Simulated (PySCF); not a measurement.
Predicted microwave data (PBE0-D3(BJ)/def2-SVP geometry optimisation, gas phase in PySCF) for one isomer of C7H8O3S:

- Rotational constants: A = 1931, B = 728.2, C = 594.6 MHz
- Dipole components: |μa| = 4.62 D, |μb| = 0.72 D, |μc| = 2.15 D
- Inertial defect: -105.68 u·Å²
- κ: -0.80

**Question.** Which candidate fits, each taken in the one conformer that was computed?
A. `[CH3:1][S:2](=[O:3])(=[O:4])[c:5]1[cH:6][cH:7][c:8]([OH:9])[cH:10][cH:11]1` with C1–S2–C5–C6 92°, C7–C8–O9–H 1° (4-(methylsulfonyl)phenol)
B. `[CH2:1]=[C:2]1[CH:3]=[CH:4][C:5]([S:6](=[O:7])(=[O:8])[OH:9])=[C:10]1[CH3:11]` with C4–C5–S6–O7 -154°, C5–S6–O9–H -96°
C. `[CH3:1][S:2](=[O:3])(=[O:4])[O:5][c:6]1[cH:7][cH:8][cH:9][cH:10][cH:11]1` with C1–S2–O5–C6 -179°, S2–O5–C6–C7 -2°
D. `[CH3:1][S:2](=[O:3])(=[O:4])[c:5]1[cH:6][cH:7][cH:8][c:9]([OH:10])[cH:11]1` with C1–S2–C5–C6 -86°, C8–C9–O10–H -178°

**Answer.** B. It is C=C1C=CC(S(=O)(=O)O)=C1C, an asymmetric top, point group C1. The candidates at the same level (rigid rotor, commonest isotopes):

```json
{"SMILES": "CS(=O)(=O)c1ccc(O)cc1", "A (MHz)": "2509", "B (MHz)": "558.1", "C (MHz)": "509.7", "μa (D)": "3.98", "μb (D)": "1.25", "μc (D)": "3.48", "Δ (u·Å²)": "-115.48", "point group": "–", "rotor": "near-prolate asymmetric top"}
{"SMILES": "CS(=O)(=O)Oc1ccccc1", "A (MHz)": "2543", "B (MHz)": "595.5", "C (MHz)": "536.0", "μa (D)": "0.44", "μb (D)": "2.84", "μc (D)": "0.04", "Δ (u·Å²)": "-104.56", "point group": "–", "rotor": "near-prolate asymmetric top"}
{"SMILES": "CS(=O)(=O)c1cccc(O)c1", "A (MHz)": "1931", "B (MHz)": "651.9", "C (MHz)": "548.6", "μa (D)": "2.48", "μb (D)": "0.10", "μc (D)": "3.43", "Δ (u·Å²)": "-115.71", "point group": "C1", "rotor": "asymmetric top"}
{"SMILES": "C=C1C=CC(S(=O)(=O)O)=C1C", "A (MHz)": "1931", "B (MHz)": "728.2", "C (MHz)": "594.6", "μa (D)": "4.62", "μb (D)": "0.72", "μc (D)": "2.15", "Δ (u·Å²)": "-105.68", "point group": "C1", "rotor": "asymmetric top"}
```

`CS(=O)(=O)c1cccc(O)c1` has B 10 % too low; `CS(=O)(=O)c1ccc(O)cc1` has A 30 % too high; `CS(=O)(=O)Oc1ccccc1` has A 32 % too high. No structure here is proved a minimum.

Time and hardware: 4 timed runs behind this (PBE0-D3(BJ)/def2-SVP geometry optimisation; inputs of 19 atoms) took 98 s to 11 min of wall time each, on one thread of various AMD EPYC and Arm Neoverse processors (where recorded). Some hosts were shared with other jobs, which can slow a run.
